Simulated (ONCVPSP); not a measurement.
## Reading a pseudo-wave (francium)

Columns: radius, all-electron u(r) and pseudo u(r) of the 6s shell (level -31.01 eV) of francium in the configuration [Xe] 4f14 5d10 6s2 6p6 7s0.5; PBEsol, scalar-relativistic, ONCV scheme, ONCVPSP 4.0.1.

```csv
r (bohr),all-electron,pseudo
0.170,-0.0416,0.0690
0.340,0.2042,0.1493
0.510,-0.3836,0.2478
0.680,-0.4344,0.3645
0.850,-0.0770,0.4916
1.020,0.3414,0.6157
1.190,0.6553,0.7214
1.360,0.8334,0.7957
1.530,0.8986,0.8308
1.700,0.8857,0.8257
1.870,0.8253,0.7853
2.040,0.7405,0.7190
2.210,0.6468,0.6375
2.380,0.5538,0.5508
2.550,0.4669,0.4663
2.720,0.3890,0.3890
2.890,0.3211,0.3210
3.060,0.2629,0.2629
3.230,0.2139,0.2139
3.400,0.1732,0.1732
3.570,0.1396,0.1396
3.740,0.1121,0.1121
3.910,0.0897,0.0897
4.080,0.0717,0.0717
4.250,0.0571,0.0571
4.420,0.0454,0.0454
```

Q: How many radial nodes do the two functions have?

A: The all-electron 6s function has n − l − 1 = 5 (the table is too coarse to show those close to the nucleus); the pseudo-wave has 0, since the states of the same l below it are removed with the core.

Q: At about which radius was the pseudo-wave matched?

A: 2.95 bohr. The columns agree to 0.0005 from 2.72 bohr on; several derivatives are matched, so the curves merge somewhat inside the radius.

Q: Is the pseudo-wave norm-conserving?

A: Yes: the ONCV scheme keeps the norm inside the radius equal to the all-electron one, which fixes the energy derivative of the logarithmic derivative at the level.

Timing: the ONCVPSP run behind this took 7.6 s (wall time) on one thread (processor not recorded).
